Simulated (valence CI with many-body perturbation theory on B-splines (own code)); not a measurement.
**E1 transitions of Sg¹⁰¹⁺**

Computed by configuration interaction combined with many-body perturbation theory (CI+MBPT): three valence electrons over a frozen Dirac-Fock core [He], radial functions for each j: 11 s, 11 p, 10 d, 8 f, 5 g, 2 h, with the one-electron correlation potential Σ1, the two-electron term Σ2, the three-electron term Σ3, Breit, model QED; selected CI, second order for the rest, scaled by the run's own slope (own B-spline code, finite nucleus).

No measured spectrum was set against this ion. As an estimate, large intervals hold to a few tenths of a per cent, small ones and those within an open d or f shell to about a per cent.

Lines 51 to 100 of 585 in falling wavelength, among levels below 41175 eV, chosen from the strongest by gf and those to the six lowest levels. Wavelengths and rates use the calculated energies. Electric multipoles are in the length gauge with retardation, E1 and E2 with the static RPA response of the core. Weak lines are less certain than strong ones. Lines between different terms over intervals too small for the method are left out, as are lines whose strength nearly cancels. The highest levels of a list are the least certain.

Levels are named by their leading jj configuration (3d3/2^4 stands for four electrons in 3d with j = 3/2), which in mixed levels can hold well under half, so a name can repeat and another be missing. Letters in brackets count levels of one name in rising energy.

```tsv
λ vac (Å)	Upper	Lower	A (s⁻¹)	log gf	Branch %
24.20	(2p1/2^2 2p3/2) J=3/2	(2s 2p1/2 2p3/2) J=3/2 [b]	3.53e+10	-1.91	0.0
23.51	(2s 2p1/2 5d3/2) J=3/2 [b]	(2s 2p1/2 5p1/2) J=1/2 [b]	2.85e+12	-0.02	0.1
23.37	(2s 2p1/2 5d3/2) J=1/2	(2s 2p1/2 5p1/2) J=1/2 [b]	4.48e+12	-0.13	0.3
23.23	(2s^2 5d3/2) J=3/2	(2s^2 5p1/2) J=1/2	5.31e+12	0.23	0.3
23.22	(2s 2p1/2 5d3/2) J=3/2 [a]	(2s 2p1/2 5p1/2) J=1/2 [a]	5.27e+12	0.23	0.5
23.17	(2s 2p1/2 5d3/2) J=5/2	(2s 2p1/2 5p1/2) J=3/2	5.31e+12	0.41	0.8
23.17	(2p1/2^2 5d3/2) J=3/2	(2p1/2^2 5p1/2) J=1/2	4.75e+12	0.18	0.7
23.04	(2s 2p1/2 5d3/2) J=3/2 [b]	(2s 2p1/2 5p1/2) J=3/2	2.42e+12	-0.11	0.1
22.93	(2s 2p1/2 5p3/2) J=3/2 [b]	(2s 2p1/2 5s) J=1/2 [b]	3.24e+12	0.01	0.6
22.79	(2s 2p1/2 5p3/2) J=1/2	(2s 2p1/2 5s) J=1/2 [b]	5.06e+12	-0.10	0.7
22.72	(2s 2p1/2 5p3/2) J=3/2 [a]	(2s 2p1/2 5s) J=1/2 [a]	5.93e+12	0.26	1.6
22.68	(2s^2 5p3/2) J=3/2	(2s^2 5s) J=1/2	6.01e+12	0.27	3.2
22.65	(2s 2p1/2 5p3/2) J=5/2	(2s 2p1/2 5s) J=3/2	5.99e+12	0.44	3.3
22.65	(2p1/2^2 5p3/2) J=3/2	(2p1/2^2 5s) J=1/2	5.26e+12	0.21	0.9
22.62	(2s 2p1/2 5p3/2) J=3/2 [b]	(2s 2p1/2 5s) J=3/2	2.69e+12	-0.08	0.5
20.14	(2p1/2 2p3/2 3d5/2) J=5/2 [b]	(2p1/2 2p3/2 3p3/2) J=3/2 [b]	6.16e+11	-0.65	0.0
20.10	(2p1/2 2p3/2 3d5/2) J=7/2 [b]	(2p1/2 2p3/2 3p3/2) J=5/2 [b]	6.91e+11	-0.48	0.0
19.93	(2s 2p3/2 3d5/2) J=7/2 [a]	(2s 2p3/2 3p3/2) J=5/2 [a]	7.33e+11	-0.46	0.0
19.92	(2p1/2^2 3d5/2) J=5/2	(2p1/2^2 3p3/2) J=3/2	8.39e+11	-0.52	0.0
19.90	(2s 2p1/2 3d5/2) J=7/2	(2s 2p1/2 3p3/2) J=5/2	9.03e+11	-0.37	0.0
19.89	(2s 2p1/2 3d5/2) J=5/2 [a]	(2s 2p1/2 3p3/2) J=3/2 [a]	9.13e+11	-0.49	0.0
19.85	(2s 2p3/2 3d5/2) J=3/2 [b]	(2s 2p3/2 3p3/2) J=1/2 [b]	6.55e+11	-0.81	0.0
19.84	(2p1/2 2p3/2 3d5/2) J=7/2 [a]	(2p1/2 2p3/2 3p3/2) J=5/2 [a]	9.27e+11	-0.36	0.1
19.81	(2s 2p3/2 3d5/2) J=5/2 [b]	(2s 2p3/2 3p3/2) J=3/2 [b]	8.06e+11	-0.55	0.0
19.75	(2s 2p1/2 3d5/2) J=5/2 [b]	(2s 2p1/2 3p3/2) J=3/2 [b]	7.98e+11	-0.55	0.0
19.73	(2s 2p3/2 3d5/2) J=9/2	(2s 2p3/2 3p3/2) J=7/2	9.49e+11	-0.26	13.6
19.72	(2p1/2 2p3/2 3d5/2) J=9/2	(2p1/2 2p3/2 3p3/2) J=7/2	9.27e+11	-0.27	0.2
19.61	(2s 2p1/2 3d5/2) J=3/2	(2s 2p1/2 3p3/2) J=1/2	7.93e+11	-0.74	0.0
19.60	(2s^2 3d5/2) J=5/2	(2s^2 3p3/2) J=3/2	9.90e+11	-0.47	0.0
19.53	(2s 2p3/2 3d5/2) J=7/2 [b]	(2s 2p3/2 3p3/2) J=5/2 [b]	9.98e+11	-0.34	0.0
19.27	(2p1/2 2p3/2 3d5/2) J=5/2 [a]	(2p1/2 2p3/2 3p3/2) J=3/2 [a]	6.42e+11	-0.67	0.0
19.12	(2s 2p3/2 3d5/2) J=5/2 [a]	(2s 2p3/2 3p3/2) J=3/2 [a]	6.04e+11	-0.70	0.0
19.10	(2p1/2^2 2p3/2) J=3/2	(2s 2p1/2 2p3/2) J=5/2	1.52e+11	-1.48	0.0
11.94	(2s^2 4d3/2) J=3/2	(2s 2p3/2 3s) J=1/2	1.99e+12	-0.77	0.1
11.77	(2s 2p1/2 4d3/2) J=3/2 [b]	(2s 2p1/2 4p1/2) J=1/2 [b]	6.93e+12	-0.24	0.2
11.73	(2s 2p1/2 4d3/2) J=1/2	(2s 2p1/2 4p1/2) J=1/2 [b]	1.07e+13	-0.36	0.2
11.63	(2p1/2^2 4d3/2) J=3/2	(2p1/2^2 4p1/2) J=1/2	1.53e+13	0.09	1.5
11.60	(2s 2p1/2 4d3/2) J=3/2 [a]	(2s 2p1/2 4p1/2) J=1/2 [a]	1.50e+13	0.08	0.8
11.59	(2s^2 4d3/2) J=3/2	(2s^2 4p1/2) J=1/2	1.33e+13	0.03	0.3
11.58	(2s 2p1/2 4d3/2) J=5/2	(2s 2p1/2 4p1/2) J=3/2	1.49e+13	0.25	1.5
11.50	(2s 2p1/2 4p3/2) J=3/2 [b]	(2s 2p1/2 4s) J=1/2 [b]	9.94e+12	-0.10	1.1
11.50	(2s 2p1/2 4d3/2) J=3/2 [b]	(2s 2p1/2 4p1/2) J=3/2	6.73e+12	-0.27	0.2
11.49	(2s 2p1/2 4p3/2) J=1/2	(2s 2p1/2 4s) J=1/2 [b]	1.55e+13	-0.21	1.3
11.41	(2p1/2^2 4p3/2) J=3/2	(2p1/2^2 4s) J=1/2	1.82e+13	0.15	2.0
11.37	(2s 2p1/2 4p3/2) J=3/2 [a]	(2s 2p1/2 4s) J=1/2 [a]	1.81e+13	0.15	3.5
11.36	(2s^2 4p3/2) J=3/2	(2s^2 4s) J=1/2	1.86e+13	0.16	8.1
11.34	(2s 2p1/2 4p3/2) J=5/2	(2s 2p1/2 4s) J=3/2	1.85e+13	0.33	7.8
11.33	(2s 2p1/2 4p3/2) J=3/2 [b]	(2s 2p1/2 4s) J=3/2	8.31e+12	-0.19	1.0
4.932	(2s 2p1/2 3d3/2) J=3/2 [b]	(2s 2p1/2 3p1/2) J=1/2 [b]	2.71e+13	-0.40	0.3
4.931	(2p1/2 2p3/2 3d3/2) J=5/2 [b]	(2p1/2 2p3/2 3p1/2) J=3/2 [b]	2.98e+13	-0.19	0.3
```

Timing: the calculation behind this needed 1.8 min of wall time on one thread of Intel Xeon Platinum 8259CL (Skylake/Cascade Lake). The host was shared, so the time is rough.
